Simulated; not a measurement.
Geometry optimisation, DFT PBE-D3(BJ), scalar-relativistic, plane waves, PAW.

Input file:

```yaml
crystal:
  lattice:
    - [7.67918, 0.0, 0.0]
    - [3.83959, 6.650365, 0.0]
    - [0.0, 0.0, 16.418765]
  atoms:
    - { symbol: H, position: [0.1666667, 0.1666667, 0.0609059] }
    - { symbol: H, position: [0.6666667, 0.1666667, 0.0609059] }
    - { symbol: H, position: [0.1666667, 0.6666667, 0.0609059] }
    - { symbol: H, position: [0.6666667, 0.6666667, 0.0609059] }
    - { symbol: Si, position: [0.1666667, 0.1666667, 0.1522648] }
    - { symbol: Si, position: [0.6666667, 0.1666667, 0.1522648] }
    - { symbol: Si, position: [0.1666667, 0.6666667, 0.1522648] }
    - { symbol: Si, position: [0.6666667, 0.6666667, 0.1522648] }
    - { symbol: Si, position: [-0.1666667, 0.3333333, 0.2] }
    - { symbol: Si, position: [0.3333333, 0.3333333, 0.2] }
    - { symbol: Si, position: [-0.1666667, 0.8333333, 0.2] }
    - { symbol: Si, position: [0.3333333, 0.8333333, 0.2] }
    - { symbol: Si, position: [-0.1666667, 0.3333333, 0.3432056] }
    - { symbol: Si, position: [0.3333333, 0.3333333, 0.3432056] }
    - { symbol: Si, position: [-0.1666667, 0.8333333, 0.3432056] }
    - { symbol: Si, position: [0.3333333, 0.8333333, 0.3432056] }
    - { symbol: Si, position: [0.0, 0.0, 0.3909408] }
    - { symbol: Si, position: [0.5, 0.0, 0.3909408] }
    - { symbol: Si, position: [0.0, 0.5, 0.3909408] }
    - { symbol: Si, position: [0.5, 0.5, 0.3909408] }
    - { symbol: S, position: [0.8378145, 0.5846996, 0.5090983] }
    - { symbol: H, position: [1.035485, 0.4662116, 0.5212795] }
    - { symbol: H, position: [0.8456658, 0.7529518, 0.5212795] }
basis:
  ecutwfc: 420.0
kpoints:
  mp_grid: { grid: [2, 2, 1] }
hamiltonian:
  xc: pbe
  dispersion: d3bj
  pseudopotentials: { kind: paw, paw: { folder: soft_1 } }
scf:
  occupations: { method: fermi_dirac, width: 0.02 }
  lower_state_search: "off"
relax:
  f_tol: 0.03
  max_steps: 60
  adjacent_minimum: "off"
  constraints: [{ sites: [0, 1, 2, 3, 4, 5, 6, 7] }]
output:
  write_density: true
  write_potential: true
  elf: true
  volumetric_format: npy
```

Launched with:

```bash
$ dft run input.yaml --threads 1 --pin off --max-ram 3072MiB --backend cpu --events-out ev --progress --plain --runs-dir out
```

**Question.** Where does it end, and by what steps?

**Answer.** It converged. The force dipped under the threshold on the way, but the program's further checks kept it going. Limits of this set-up: coarse k mesh, thin slab, slab without dipole correction. After 37 steps the energy has fallen by 3.267 eV; H23 moved furthest, 2.83 Å. Parted: S21–H23. Joined: Si17–H23.

| step | energy less start (eV) | largest force component (eV/Å) | accepted |
| --- | --- | --- | --- |
| 0 | 0.0000 | 2.572 | yes |
| 2 | -0.8775 | 0.399 | yes |
| 4 | -1.1768 | 0.654 | yes |
| 6 | -1.4799 | 0.302 | yes |
| 8 | -1.5816 | 0.261 | yes |
| 10 | -1.6565 | 0.202 | yes |
| 12 | -1.7743 | 0.446 | yes |
| 14 | -2.2048 | 1.202 | yes |
| 16 | -2.7840 | 0.724 | yes |
| 18 | -3.0548 | 1.326 | yes |
| 20 | -3.2133 | 0.153 | yes |
| 22 | -3.2384 | 0.474 | yes |
| 24 | -3.2285 | 0.197 | no |
| 26 | -3.2531 | 0.094 | yes |
| 28 | -3.2587 | 0.297 | yes |
| 30 | -3.2153 | 0.531 | no |
| 32 | -3.2653 | 0.039 | yes |
| 34 | -3.2666 | 0.038 | yes |
| 36 | -3.2669 | 0.007 | yes |
| 37 | -3.2669 | 0.009 | yes |

```xyz
23
Lattice="7.6792 0.0000 0.0000 3.8396 6.6504 0.0000 0.0000 0.0000 16.4188" Properties=species:S:1:pos:R:3
H 1.920 1.108 1.000
H 5.759 1.108 1.000
H 3.840 4.434 1.000
H 7.679 4.434 1.000
Si 1.920 1.108 2.500
Si 5.759 1.108 2.500
Si 3.840 4.434 2.500
Si 7.679 4.434 2.500
Si 0.004 2.217 3.214
Si 3.838 2.222 3.260
Si 1.918 5.549 3.270
Si 5.759 5.519 3.308
Si -0.012 2.313 5.547
Si 3.770 2.224 5.626
Si 1.797 5.700 5.604
Si 5.841 5.818 5.716
Si -0.077 0.099 6.344
Si 3.881 0.136 6.785
Si 1.881 3.468 6.318
Si 5.684 3.520 5.793
S 9.308 3.356 8.470
H 10.187 4.352 8.741
H 11.445 6.807 7.847
```

The run took 6.2 min on 1 thread of Arm Neoverse V2, on a shared host, peak memory 0.87 GiB.
